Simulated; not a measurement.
Relaxation path of C3H7Al2 (charge +1) (drawn as [AlH2][C+]1[CH2][AlH][CH2]1). Level of theory: PBE0-D3(BJ)/def2-TZVP, restricted as run.

SMILES: [C+]1([AlH2])[CH2][AlH][CH2]1
```xyz
12

Al     1.8144    -0.2205    -1.5651
C      0.2925    -0.0484    -0.3320
Al    -1.7797     0.1888     1.3648
C     -0.5147    -1.0177     0.5035
C     -0.5524     1.1059     0.1605
H      2.4548    -1.6565    -1.8437
H      2.4062     1.0760    -2.2851
H     -2.2040     0.4269     2.8853
H     -1.0311    -1.7542    -0.1473
H      0.1323    -1.5309     1.2456
H     -1.0904     1.5819    -0.6861
H      0.0721     1.8487     0.6997
```
Charge +1, spin multiplicity 1.

Energy above the end point at the optimiser's evaluations (trial steps that it rejected included):

```json
[
 {"evaluation": "1", "kcal/mol": "75.51"},
 {"evaluation": "5", "kcal/mol": "30.29"},
 {"evaluation": "9", "kcal/mol": "4.73"},
 {"evaluation": "14", "kcal/mol": "0.79"},
 {"evaluation": "18", "kcal/mol": "0.79"},
 {"evaluation": "22", "kcal/mol": "0.78"},
 {"evaluation": "26", "kcal/mol": "0.97"},
 {"evaluation": "30", "kcal/mol": "0.29"},
 {"evaluation": "35", "kcal/mol": "0.24"},
 {"evaluation": "39", "kcal/mol": "0.24"},
 {"evaluation": "43", "kcal/mol": "0.24"},
 {"evaluation": "47", "kcal/mol": "0.23"},
 {"evaluation": "52", "kcal/mol": "0.25"},
 {"evaluation": "56", "kcal/mol": "0.21"},
 {"evaluation": "60", "kcal/mol": "0.20"},
 {"evaluation": "64", "kcal/mol": "0.13"},
 {"evaluation": "68", "kcal/mol": "0.04"},
 {"evaluation": "73", "kcal/mol": "0.02"},
 {"evaluation": "77", "kcal/mol": "0.00"},
 {"evaluation": "81", "kcal/mol": "0.00"}
]
```

Distances along the way (Å):

| evaluation | C2–Al3 |
|---|---|
| 1 | 2.69 |
| 17 | 2.10 |
| 33 | 2.14 |
| 49 | 2.15 |
| 65 | 2.15 |
| 81 | 2.14 |

Outcome: it rearranges (formed C2–Al3); minimum (C1). Another start of this set ends 23.1 kcal/mol lower at this level (bonds 1 Al–Al, 4 Al–C, 4 Al–H, 2 C–C, 4 C–H; C1).
